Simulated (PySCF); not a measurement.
Isomers of C6H14P2S.

All values: PBE0/pcSseg-1 (PySCF) at GFN2-xTB geometries, gas phase, one conformer each.

(1) Rank by the highest Hirshfeld charge on any atom, highest value first.
A. `[CH3:1][P:2]([CH3:3])[P:4]1[CH2:5][CH2:6][S:7][CH2:8][CH2:9]1` with C1–P2–P4–C5 -82°, P2–P4–C5–C6 -161°, P4–C5–C6–S7 72°, C5–C6–S7–C8 -63°, C6–S7–C8–C9 63°
B. `[PH2:1][CH2:2][CH2:3][P:4]1[CH2:5][CH2:6][S:7][CH2:8][CH2:9]1` with H–P1–C2–C3 76° and 168°, P1–C2–C3–P4 178°, C2–C3–P4–C5 176°, C3–P4–C5–C6 -164°, P4–C5–C6–S7 72°, C5–C6–S7–C8 -62°, C6–S7–C8–C9 63°
C. `[CH2:1]=[CH:2][CH2:3][P@@:4]([PH2:5])(=[S:6])[CH:7]([CH3:8])[CH3:9]` with C1–C2–C3–P4 -122°, C2–C3–P4–P5 166°, C3–P4–P5–H 157° and 65°, C3–P4–C7–C8 174°

(2) Rank by HOMO–LUMO gap, lowest first.
A. `[PH2:1][CH2:2][CH2:3][P:4]1[CH2:5][CH2:6][S:7][CH2:8][CH2:9]1` with H–P1–C2–C3 76° and 168°, P1–C2–C3–P4 178°, C2–C3–P4–C5 176°, C3–P4–C5–C6 -164°, P4–C5–C6–S7 72°, C5–C6–S7–C8 -62°, C6–S7–C8–C9 63°
B. `[CH2:1]=[CH:2][CH2:3][P@@:4]([PH2:5])(=[S:6])[CH:7]([CH3:8])[CH3:9]` with C1–C2–C3–P4 -122°, C2–C3–P4–P5 166°, C3–P4–P5–H 157° and 65°, C3–P4–C7–C8 174°
C. `[CH3:1][CH:2]([CH3:3])[P@@:4]([PH2:5])(=[S:6])[CH:7]1[CH2:8][CH2:9]1` with C1–C2–P4–P5 61°, C2–P4–P5–H 97° and -171°, C2–P4–C7–C8 -144°
D. `[CH3:1][P:2]([CH3:3])[P:4]1[CH2:5][CH2:6][S:7][CH2:8][CH2:9]1` with C1–P2–P4–C5 -82°, P2–P4–C5–C6 -161°, P4–C5–C6–S7 72°, C5–C6–S7–C8 -63°, C6–S7–C8–C9 63°

## Answers

(1) C (+0.301 e), B (+0.148 e), A (+0.109 e).

(2) B (5.72 eV), C (6.01 eV), D (6.33 eV), A (6.75 eV).

All values together:

```
                SMILES  μ (D)  HOMO (eV)  LUMO (eV)  lowest IAO charge (e)  highest IAO charge (e)  lowest Hirshfeld charge (e)  highest Hirshfeld charge (e)
         CP(C)P1CCSCC1   1.82      -6.19       0.14             -0.607 (C)              +0.320 (P)                   -0.169 (C)                    +0.109 (P)
           PCCP1CCSCC1   0.78      -6.41       0.34             -0.441 (C)              +0.470 (P)                   -0.122 (C)                    +0.148 (P)
CC(C)[P@@](P)(=S)C1CC1   3.60      -6.30      -0.29             -0.615 (S)              +0.886 (P)                   -0.298 (S)                    +0.301 (P)
 C=CC[P@@](P)(=S)C(C)C   3.64      -6.31      -0.59             -0.619 (S)              +0.874 (P)                   -0.320 (S)                    +0.301 (P)
```

Conformers: `[CH3:1][P:2]([CH3:3])[P:4]1[CH2:5][CH2:6][S:7][CH2:8][CH2:9]1` with C1–P2–P4–C5 -82°, P2–P4–C5–C6 -161°, P4–C5–C6–S7 72°, C5–C6–S7–C8 -63°, C6–S7–C8–C9 63°; `[PH2:1][CH2:2][CH2:3][P:4]1[CH2:5][CH2:6][S:7][CH2:8][CH2:9]1` with H–P1–C2–C3 76° and 168°, P1–C2–C3–P4 178°, C2–C3–P4–C5 176°, C3–P4–C5–C6 -164°, P4–C5–C6–S7 72°, C5–C6–S7–C8 -62°, C6–S7–C8–C9 63°; `[CH3:1][CH:2]([CH3:3])[P@@:4]([PH2:5])(=[S:6])[CH:7]1[CH2:8][CH2:9]1` with C1–C2–P4–P5 61°, C2–P4–P5–H 97° and -171°, C2–P4–C7–C8 -144°; `[CH2:1]=[CH:2][CH2:3][P@@:4]([PH2:5])(=[S:6])[CH:7]([CH3:8])[CH3:9]` with C1–C2–C3–P4 -122°, C2–C3–P4–P5 166°, C3–P4–P5–H 157° and 65°, C3–P4–C7–C8 174°.

Timing: 4 timed runs behind this (PBE0/pcSseg-1 NMR shielding; inputs of 23 atoms) needed 51 s to 2.5 min of wall time each, on one thread of Arm Neoverse V2 (where recorded). Some hosts were shared with other jobs, which can slow a run.
